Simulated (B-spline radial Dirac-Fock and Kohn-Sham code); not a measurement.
# Energy-loss ionisation edge N4 (4d3/2) of Db

System: the free dubnium atom, [Rn] 5f14 6d3 7s2 (predicted ground configuration). Calculated with a radial B-spline solver, using the first Born approximation with generalised oscillator strengths from a Dirac-Hartree-Slater potential (longitudinal and transverse terms; continuum final states only, so no white lines or fine structure). The edge is taken at 1281.2 eV (orbital energy of the model).

Generalised oscillator strength df/dE of the whole subshell in 10⁻³ per eV, against momentum transfer:

```csv
q (1/a₀),1 eV above,20 eV above,30 eV above,200 eV above
0.0400,0.334,1.15,1.35,1.55
0.0527,0.334,1.15,1.35,1.55
0.0695,0.334,1.15,1.35,1.55
0.0916,0.334,1.15,1.35,1.55
0.121,0.334,1.15,1.34,1.55
0.159,0.335,1.14,1.34,1.56
0.210,0.335,1.14,1.34,1.56
0.277,0.336,1.14,1.34,1.56
0.365,0.338,1.14,1.34,1.57
0.481,0.340,1.14,1.33,1.58
0.634,0.345,1.13,1.33,1.59
0.836,0.353,1.12,1.31,1.62
1.10,0.366,1.10,1.29,1.67
1.45,0.389,1.08,1.25,1.74
1.91,0.424,1.03,1.18,1.86
2.52,0.475,0.970,1.09,2.02
3.33,0.539,0.886,0.965,2.20
4.39,0.588,0.790,0.825,2.29
5.78,0.556,0.679,0.685,2.11
7.62,0.389,0.511,0.518,1.55
10.0,0.173,0.276,0.293,0.809
13.2,0.0692,0.106,0.115,0.300
17.5,0.0394,0.0480,0.0499,0.106
23.0,0.0108,0.0172,0.0185,0.0325
30.3,0.00100,0.00287,0.00326,0.00515
40.0,0.000219,0.000342,0.000369,0.000474
```

As q goes to zero the values tend to the optical oscillator strength. At 200 eV above the edge the largest value on this grid is at q = 4.39 per a₀; a free electron at rest would take up the loss of 1481 eV at q = 10.4 per a₀, where the Bethe ridge forms once the loss is well above the edge energy.
